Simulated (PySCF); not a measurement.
**What settings do to a single point of Gd(OCH3)3**

The sound run of Gd(OCH3)3 (singlet in the valence; each metal's 4f electrons, 7 of them, lie in its core potential, out of spins and levels) uses PySCF 2.14.0, RKS B3LYP, Gd lcecp-1-SVP with ECP53, O def2-SVP, C def2-SVP, H def2-SVP; non-relativistic Hamiltonian with scalar-relativistic core potentials where named; density fitting; no spin-orbit coupling, grid (50, 194), threshold 1e-8 Eh and 55 cycles, at the relaxed geometry:

```xyz
16

Gd    0.0000    0.0000    0.0134
O     2.0924    0.0043    0.0019
C     3.4802   -0.0007   -0.0107
H     3.8905    0.7032   -0.7633
H     3.9025    0.2996    0.9700
H     3.8921   -1.0036   -0.2452
O    -1.0499    1.8099    0.0019
C    -1.7395    3.0143   -0.0107
H    -2.5543    3.0177   -0.7633
H    -2.2107    3.2299    0.9700
H    -1.0769    3.8725   -0.2452
O    -1.0425   -1.8141    0.0019
C    -1.7407   -3.0136   -0.0107
H    -1.3362   -3.7209   -0.7633
H    -1.6918   -3.5294    0.9700
H    -2.8152   -2.8689   -0.2452
```

There Gd1 has a Mulliken charge of 1.18 e and the dipole about the centre of mass is 0.07 D. Each run below changes one thing and starts from free metal ions and neutral atoms unless it says otherwise; with 55 cycles, smearing, a level shift and second-order steps follow where DIIS fails, and their cycles count. Energy shifts count from the sound run. On f atoms grids over 110 angular points are at least (60, 302).

```csv
change,outcome,cycles,energy shift (eV),largest force component (eV/Å),charge on Gd1 (e),dipole about the centre of mass (D)
cycle limit 5,not converged,5,–,–,–,–
```

Task: One further run converged with energy shift (eV) 1.71, largest force component (eV/Å) 6.35, charge on Gd1 (e) 1.11, dipole about the centre of mass (D) 0.03. Which change was it?
A. threshold 0.001
B. grid (15, 26)
C. start from a density of up to 30 smeared cycles (not counted)

Result: B.

Task: And the other changes listed?

Result: 
```json
{"change": "start from a density of up to 30 smeared cycles (not counted)", "outcome": "converged", "cycles": "7", "energy shift (eV)": "0.0000", "largest force component (eV/Å)": "0.01", "charge on Gd1 (e)": "1.18", "dipole about the centre of mass (D)": "0.07"}
{"change": "threshold 0.001", "outcome": "converged", "cycles": "6", "energy shift (eV)": "0.0000", "largest force component (eV/Å)": "0.01", "charge on Gd1 (e)": "1.18", "dipole about the centre of mass (D)": "0.08"}
```

Unsound on purpose, so not properties of the compound: grid (15, 26).

Forces carry noise of the integration grid, about 0.01 to 0.03 eV/Å.

A frequency check found unstable modes (4, the lowest at -34 cm⁻¹), so the relaxed geometry is a saddle point, or these are noise. An lcecp potential fixes the number of 4f electrons, so in runs with it no electron can move into or out of that shell.

Cost: 6 timed runs behind this (inputs of 16 atoms; 1 unconverged or failed) lasted 2.5 to 32 s of wall time each (median 8.7 s), on 4 threads of Arm Neoverse V2. The hosts were shared, so the times are rough.
